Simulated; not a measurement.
Reactions of CClFSe, SMILES `FC(Cl)=[Se]`.

Isolated molecules relaxed with PBE0-D4/def2-TZVP; ΔE leaves out vibrations. CBS: MP2 limit from def2 TZ/QZ plus the TZ coupled-cluster correction, frozen cores. This one scheme is used for every species, atoms too. Functionals use def2-TZVPP. B3LYP here is the variant with VWN-RPA as its local correlation; programs differ in this. Open shells (•) are unrestricted, without spin–orbit coupling. Spin–orbit coupling would lower the free atoms: a little for C, Cl, F; clearly for Se. For Se outer-core shells are correlated without core-valence functions, so the limit isn't a true one: a few kJ/mol of doubt a bond, and 10 to 20 or more in all where bonds break to atoms. Scalar relativity is left out up to krypton. One conformer a species, not always the lowest.

| reaction | HF/CBS(def2) (kJ/mol) | B3LYP-D4 (kJ/mol) | CCSD/CBS(def2) (kJ/mol) | CCSD(T)/CBS(def2) (kJ/mol) |
| --- | --- | --- | --- | --- |
| `FC(Cl)=[Se]` + HCl → `ClC(Cl)=[Se]` + H–F | 22 | 3 | -6 | -10 |
| `FC(Cl)=[Se]` + `N[SiH3]` → `[SiH3]NC(Cl)=[Se]` + H–F | -78 | -85 | -90 | -92 |
| `FC(Cl)=[Se]` + NH₃ → `NC(F)=[Se]` + HCl | -116 | -85 | -85 | -78 |
| `FC(Cl)=[Se]` → C• + Cl• + F• + Se• | 694 | 1243 | 1199 | 1257 |
| `FC(Cl)=[Se]` + H₂O → `OC(F)=[Se]` + HCl | -87 | -57 | -55 | -49 |

Largest T1 diagnostic: 0.016, for `OC(F)=[Se]`.

Wall-clock times of runs on species here (2 to 9 atoms): PBE0-D4/def2-TZVPP single point (10 runs), 0.15 to 5.5 s each; PBE0-D4/def2-TZVP vibrational analysis (10 runs), 0.8 s to 2.8 min each. They ran on 2 to 4 threads of various AMD EPYC, Arm Neoverse and Intel Xeon processors (where recorded). Some hosts were shared, and the program was a development build.
